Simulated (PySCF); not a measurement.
Choosing a molecule for a target property.

Species are written as SMILES; each is one conformer at its optimised geometry, gas phase, non-relativistic unless stated. Electronic properties by PySCF.

The conformers computed, where there is a choice (atom-mapped SMILES and torsion angles):
- `[CH3:1][O:2][CH2:3][C@@H:4]([C:5]#[N:6])[O:7][CH3:8]`: C1–O2–C3–C4 -173°, O2–C3–C4–C5 63°, C3–C4–O7–C8 172°
- `[CH3:1][O:2]/[CH:3]=[C:4](/[CH3:5])[C@@H:6]([CH3:7])[NH2:8]`: C1–O2–C3–C4 158°, C3–C4–C6–C7 108°, H–N8–C6–C4 -178°, H–N8–C6–C4 65°

**Question.** Wanted: lowest singlet excitation above 7.2 eV (TDDFT wB97X-D/def2-SVPD) and electronic spatial extent ⟨r²⟩ about the centre of nuclear charge below 360 bohr² (wB97X-D/def2-SVPD), at PBE0-D3(BJ)/def2-SVP geometries. Which candidate meets both?
A. `CC=C1CC1`
B. `BB(C)C`
C. `CO/C=C(/C)[C@@H](C)N`
D. `[C@H]12[C@@H](CC2)C1`
E. `COC[C@@H](C#N)OC`

**Answer.** D. Computed values:
```
             species  lowest singlet excitation  electronic spatial extent ⟨r²⟩ about the centre of nuclear charge
              BB(C)C                    4.68 eV                                                          372 bohr²
CO/C=C(/C)[C@@H](C)N                    6.21 eV                                                         1276 bohr²
            CC=C1CC1                    6.94 eV                                                          498 bohr²
    COC[C@@H](C#N)OC                    7.40 eV                                                         1230 bohr²
[C@H]12[C@@H](CC2)C1                    7.59 eV                                                          350 bohr²
```

**Question.** Wanted: HOMO–LUMO gap above 11.4 eV (wB97X-D/def2-SVPD) and HOMO energy below -8.4 eV (wB97X-D/def2-SVPD), at PBE0-D3(BJ)/def2-SVP geometries. Which candidate meets both?
A. `CO/C=C(/C)[C@@H](C)N`
B. `CC=C1CC1`
C. `BB(C)C`
D. `COC[C@@H](C#N)OC`

**Answer.** D. Computed values:
```csv
species,HOMO–LUMO gap,HOMO energy
BB(C)C,10.06 eV,-9.59 eV
CO/C=C(/C)[C@@H](C)N,10.23 eV,-7.93 eV
CC=C1CC1,10.93 eV,-8.79 eV
COC[C@@H](C#N)OC,11.91 eV,-9.94 eV
```

Time and hardware: 5 timed runs behind this (TDDFT wB97X-D/def2-SVPD; inputs of 12 to 21 atoms) took 18 s to 2.4 min of wall time each (median 37 s), on one thread (processor not recorded).
